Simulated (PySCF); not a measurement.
C5H5F2NOS.
Structure used (PBE0-D3(BJ)/def2-SVP), in Å, numbered top down from 1:
```xyz
15
C5H5F2NOS angstrom
C      2.0379   -0.0811   -1.2738
C      0.7272   -0.4097   -0.6292
F     -0.2834   -0.4048   -1.5248
F      0.7514   -1.6690   -0.1220
O      0.4635    0.4903    0.3771
C     -0.8373    0.5699    0.8632
C     -1.6609    1.5104    0.1225
N     -2.3072    2.2659   -0.4694
C     -1.4958   -0.6184    1.4743
S     -1.0033    0.6544    2.6576
H      2.8317   -0.1143   -0.5170
H      1.9912    0.9243   -1.7098
H      2.2451   -0.8182   -2.0597
H     -2.5699   -0.7473    1.3064
H     -0.9040   -1.5372    1.4892
```

Computed with PySCF at CAM-B3LYP/def2-SVPD, non-relativistic, on one gas-phase PBE0-D3(BJ)/def2-SVP geometry that isn't relaxed in the solvent. The solvent is an IEF-PCM continuum (Bondi radii, 1.10 Å for H, scaled by 1.2). Only the electrostatic response of the medium enters.

Gas phase at CAM-B3LYP/def2-SVPD: HOMO -9.01 eV, LUMO -0.17 eV, dipole 3.48 D.

Question: What does the continuum do to the energy, the frontier levels and the dipole at CAM-B3LYP/def2-SVPD in benzene and chloroform?

Answer: 
| solvent | ε | E(solvent) − E(gas) (kcal/mol) | polarisation term (kcal/mol) | distortion of the solute (kcal/mol) | HOMO (eV) | LUMO (eV) | dipole (D) |
| --- | --- | --- | --- | --- | --- | --- | --- |
| benzene | 2.271 | -3.40 | -3.66 | 0.26 | -8.95 | -0.12 | 3.91 |
| chloroform | 4.711 | -5.34 | -5.98 | 0.64 | -8.93 | -0.11 | 4.16 |

The first energy column is the sum of the next two and covers electrostatics alone. From benzene to chloroform the lowering changes by a factor 1.57, Onsager's factor (ε − 1)/(2ε + 1) by 1.55 and ε itself by 2.1.

Question: Which radius a makes the point-dipole formula ΔE = −[(ε − 1)/(2ε + 1)]·μ²/a³ give the value in chloroform, with the gas-phase dipole?

Answer: μ = 1.370 au and |ΔE| = 0.00850 Eh give a = 2.27 Å; the farthest nucleus lies 3.27 Å from the centroid of the nuclei, so such a sphere wouldn't even hold the nuclei. The formula assumes a rigid point dipole at the centre of a sphere.

Question: Give the dipole vector in the frame of the coordinates (D, pointing from negative to positive charge), gas and chloroform.

Answer: Gas (2.35, -2.49, 0.63), solvent (2.67, -3.08, 0.83). Its length changes by +19 % and its direction by 3°.

Question: How does the static polarisability (CAM-B3LYP/def2-SVPD, frozen core, with the continuum's full static response) change?

Answer: 
| medium | isotropic (au) | principal values (au) | ⟨r²⟩ of the electrons (bohr²) |
| --- | --- | --- | --- |
| gas | 85.7 | 73.4, 89.0, 94.8 | 1567.7 |
| benzene | 97.1 | 83.3, 100.0, 108.1 | 1568.0 |
| chloroform | 104.9 | 90.5, 107.0, 117.2 | 1568.2 |

The isotropic value in chloroform is 1.22 times the gas-phase one; no cavity-field correction is applied. ⟨r²⟩ is taken about the centre of nuclear charge.

Cost: 3 timed runs behind this (TDDFT CAM-B3LYP/def2-SVPD; inputs of 15 atoms) needed 79 s to 1.8 min of wall time each, on one thread (processor not recorded).
